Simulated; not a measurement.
The numbers below are computed, except where a source is named.
Correlation energies from several functionals, in hartree. Species: Sc3+ [Ar]; Xe3+ [Kr] 4d10 5s2 5p3; Mg2+ [Ne]; Mg [Ne] 3s2; Mc [Rn] 5f14 6d10 7s2 7p3. Code: a radial shooting solver on a logarithmic mesh with Libxc functionals. Model: non-relativistic Kohn-Sham, LDA (Slater exchange, Perdew-Wang correlation), spin-polarised, spherical densities, point nucleus. Every spin shell is full or empty, so the densities are truly spherical. Functionals are evaluated on that one density, not self-consistently.

functional,Sc3+,Xe3+,Mg2+,Mg,Mc
PW92,-1.5503,-5.0069,-0.81711,-0.88730,-12.518
VWN5,-1.5576,-5.0291,-0.82130,-0.89142,-12.566
Wigner,-0.95259,-2.6788,-0.52798,-0.60485,-6.1793
Chachiyo,-1.5245,-4.9420,-0.80176,-0.87014,-12.395
PBE,-0.75294,-2.7857,-0.37332,-0.40822,-7.6173
PBEsol,-0.87375,-3.1525,-0.43975,-0.48288,-8.4605
LYP,-0.80280,-2.6263,-0.41143,-0.46093,-6.3915
PW91,-0.82780,-3.0152,-0.41123,-0.44786,-8.1357
AM05,-1.4121,-4.6731,-0.73655,-0.79765,-11.885
TPSS,-0.75735,-2.7861,-0.37665,-0.41280,-7.6093
revTPSS,-0.77262,-2.8172,-0.38628,-0.42624,-7.6621
B95,-0.90520,-3.4286,-0.43421,-0.46849,-9.5411

Timing: 5 timed runs behind this took 0.11 to 0.33 s of wall time each (median 0.14 s), on one thread (processor not recorded).
